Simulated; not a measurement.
Gas-phase electronic energies from the program, PBE0-D4/def2-TZVP geometries. CCSD(T)/CBS is the MP2 limit (def2-TZVPP, def2-QZVPP) plus CCSD(T) − MP2 in def2-TZVPP, frozen cores. Functionals use def2-TZVPP. HSE06 is defined as in plane-wave codes. For Ge outer-core shells are correlated without core-valence functions, which leaves a few kJ/mol of doubt a bond. Scalar relativity is left out up to krypton. One conformer a species, not always the lowest.

Reaction (cleavage of the Ge–Si bond): `CO[SiH2][GeH3]` + CH₃NH₂ → `C[NH][GeH3]` + `CO[SiH3]`

CCSD(T)/CBS gives +14.2 kJ/mol.

Question: Another level gave +5.4 kJ/mol. Which?
A. B97M-V/def2-TZVPP
B. CAM-B3LYP/def2-TZVPP
C. HSE06-D4/def2-TZVPP
D. MP2/def2-TZVPP

Answer: D. MP2/def2-TZVPP 5.4, B97M-V 17.1, HSE06-D4 25.6, CAM-B3LYP 11.0 kJ/mol.

Largest T1 diagnostic among the species: 0.012.

At CCSD(T), def2-SVP lies −9.9 kJ/mol from the extrapolated value and def2-TZVPP −3.3 kJ/mol. In def2-TZVPP, CCSD(T) changes the Hartree–Fock value by +11.8 kJ/mol (the triples alone add +0.8 kJ/mol) and MP2 changes it by +6.2 kJ/mol.

CCSD(T)/CBS has its own doubt, a few kJ/mol and more with outer-core shells, so smaller differences from it don't rank the levels.

Wall-clock times of runs on species here (7 to 12 atoms): PBE0-D4/def2-TZVPP single point (4 runs), 1.1 to 4 s each; PBE0-D4/def2-TZVP vibrational analysis (4 runs), 25 s to 2.8 min each. They ran on 2 to 4 threads of Arm Neoverse V1 (where recorded). Some hosts were shared, and the program was a development build.
